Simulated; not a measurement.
The radium ion Ra2+, 86 electrons, occupied as [Rn]. Calculated with a radial shooting solver on a logarithmic mesh with Libxc functionals: Dirac Kohn-Sham, LDA (Slater exchange, Perdew-Wang correlation), spin-unpolarised, spherical densities, finite nucleus; Fermi nuclear charge, rms radius 5.7211 fm.

Unscreened Slater integrals over Kohn-Sham orbitals (eV). Large and small components are both included.

\begin{tabular}{lr}
integral & value \\ \hline
F0(6p3/2,6p3/2) & 11.493 \\
F2(6p3/2,6p3/2) & 6.2850 \\
F0(6p3/2,6p1/2) & 12.127 \\
G2(6p3/2,6p1/2) & 6.3343 \\
F0(6p3/2,6s1/2) & 12.708 \\
G1(6p3/2,6s1/2) & 7.5641 \\
F0(6p3/2,5d5/2) & 14.088 \\
F2(6p3/2,5d5/2) & 4.5406 \\
G1(6p3/2,5d5/2) & 1.3943 \\
G3(6p3/2,5d5/2) & 1.3067 \\
F0(6p1/2,6p1/2) & 12.933 \\
F0(6p1/2,6s1/2) & 13.692 \\
G1(6p1/2,6s1/2) & 9.3262 \\
F0(6p1/2,5d5/2) & 15.589 \\
G3(6p1/2,5d5/2) & 2.0121 \\
F0(6s1/2,6s1/2) & 14.649 \\
F0(6s1/2,5d5/2) & 17.226 \\
G2(6s1/2,5d5/2) & 3.2937 \\
F0(5d5/2,5d5/2) & 24.232 \\
F2(5d5/2,5d5/2) & 12.815 \\
F4(5d5/2,5d5/2) & 8.6798 \\
\end{tabular}

Time and hardware: the calculation behind this needed 0.35 s of wall time on one thread (processor not recorded).
